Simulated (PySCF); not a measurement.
A geometry optimisation on Au(SPMe3)(CN), `C[P+](C)(C)[S-]->[Au][C]#N`.

Method: PBE0-D3(BJ)/def2-SVP geometry optimisation, gas phase, def2 core potentials past Kr (PySCF 2.14.0). Start geometry: GFN2-xTB. The input is one job of a driver script: a line of settings, then coordinates in Å.

Input:
```
{"job": {"xc": "PBE0", "basis": "def2-SVP", "d3": "d3bj", "grid": 1, "maxiter": 30, "shake": 0.03, "kind": "geom"}, "charge": 0, "multiplicity": 1}
Au     1.318490    -1.478510    -1.723120
S      1.535210    -1.667600     0.570060
P      0.137740    -0.204090     0.534230
C     -1.381290    -0.559400    -0.083740
C     -0.114770     0.148740     2.294340
C      0.666340     1.450910    -0.124090
H     -2.164910     0.131160     0.356880
H     -1.696340    -1.565030     0.213180
H     -1.506760    -0.483260    -1.102330
H     -0.847910     0.956090     2.480130
H     -0.487100    -0.750920     2.836040
H      0.855950     0.463150     2.805610
H      0.512400     1.467740    -1.232170
H      1.663590     1.639300     0.186440
H      0.020500     2.175040     0.305230
C      0.862760    -0.987640    -3.570650
N      0.597560    -0.736270    -4.685810
```

Output:
```
step   0  E = -1087.02407672  max force = 0.083993
step   1  E = -1087.04574997  max force = 0.022841
step   2  E = -1087.04906207  max force = 0.008371
step   3  E = -1087.05066287  max force = 0.007454
step   4  E = -1087.05139822  max force = 0.008223
step   5  E = -1087.05201376  max force = 0.004544
step   6  E = -1087.05228073  max force = 0.001740
step   7  E = -1087.05243127  max force = 0.002604
step   8  E = -1087.05251534  max force = 0.002458
step   9  E = -1087.05256740  max force = 0.001385
step  10  E = -1087.05258869  max force = 0.000420
step  11  E = -1087.05259987  max force = 0.000904
step  12  E = -1087.05260521  max force = 0.000686
step  13  E = -1087.05260757  max force = 0.000289
optimisation converged
```

Energies in Eh; «max force» is the largest Cartesian gradient component in Eh/bohr.

**Question.** How much energy does the optimisation release, in kJ/mol?

**Answer.** E(step 0) − E(last step) = 0.028531 Eh, which is 74.9 kJ/mol.

Main results: final energy -1087.05261 Eh after 13 steps; dipole 12.73 D.

**Question.** Give the final coordinates.

**Answer.** 0.294 Å rms from the input after alignment:
```
atom  x, y, z in Å
Au1    1.2908   -1.4058   -2.0383
S2     1.4492   -1.5534    0.3326
P3     0.0978   -0.0991    0.6755
C4    -1.5491   -0.4754    0.0259
C5    -0.0810    0.1155    2.4632
C6     0.5754    1.5105    0.0005
H7    -2.2634    0.3134    0.3062
H8    -1.8750   -1.4434    0.4312
H9    -1.4855   -0.5556   -1.0690
H10   -0.8136    0.9049    2.6865
H11   -0.4118   -0.8346    2.9058
H12    0.8957    0.3831    2.8904
H13    0.6339    1.4299   -1.0948
H14    1.5699    1.7735    0.3868
H15   -0.1576    2.2801    0.2852
C16    1.1120   -1.2346   -3.9886
N17    0.9838   -1.1094   -5.1390
```

**Question.** How long does this job take on one thread of an Arm Neoverse V2, shared host? And the peak memory of the process?

**Answer.** About 4.9 min, with 0.83 GiB resident at the peak, the Python interpreter and its libraries included.
Labels such as C1 count atoms from 1, the log's own numbers from 0.
